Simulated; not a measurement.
Reactions of CH6BBrOSi, SMILES `BO[SiH](C)Br`.

Gas-phase electronic energies from the program, PBE0-D4/def2-TZVP geometries. CBS: MP2 limit from def2 TZ/QZ plus the TZ coupled-cluster correction, frozen cores. This one scheme is used for every species. For Br, Ga, Se outer-core shells are correlated without core-valence functions, which leaves a few kJ/mol of doubt a bond. Scalar relativity is left out up to krypton. Each species was taken in one conformer, which may not be the lowest.

(1) Order these by ΔE at CCSD(T)/CBS, lowest first. (An estimate is asked.)
A. `BO[SiH](C)Br` + `[CH3][ZnH]` → `BO[SiH](C)C` + `[ZnH][Br]`
B. `BO[SiH](C)Br` + `CC(O)[SeH]` → `B[Se]C(C)O` + `C[SiH](O)Br`
C. `BO[SiH](C)Br` + `OC(O)Cl` → `C[SiH](Cl)Br` + `BOC(O)O`
D. `BO[SiH](C)Br` + H₂S → `BS` + `C[SiH](O)Br`
E. `BO[SiH](C)Br` + `FC1N[SiH2]1` → `BN1[SiH2]C1F` + `C[SiH](O)Br`
F. `BO[SiH](C)Br` + `[OH][GaH][OH]` → `C[O][GaH][OH]` + `BO[SiH2]Br`
G. `BO[SiH](C)Br` + `N[SiH](N)[SiH3]` → `C[SiH](N)Br` + `BO[SiH](N)[SiH3]`
H. `BO[SiH](C)Br` + `C1CO1` → `C[SiH2]Br` + `BOC1CO1`

Largest T1 diagnostic: 0.015, for `BS`.

Results:

(1) A (-17.8 kcal/mol), C (-4.4 kcal/mol), G (-2.4 kcal/mol), E (+0.9 kcal/mol), B (+5.5 kcal/mol), D (+9.0 kcal/mol), F (+28.8 kcal/mol), H (+37.6 kcal/mol).

Wall times of runs on species here: PBE0-D4/def2-TZVP vibrational analysis (15 runs), 2.9 s to 2.9 min each. They ran on 2 to 4 threads of various AMD EPYC, Arm Neoverse and Intel Xeon processors (where recorded), plus one NVIDIA H100 GPU for one of the runs. Some shared hosts and GPUs; development build.
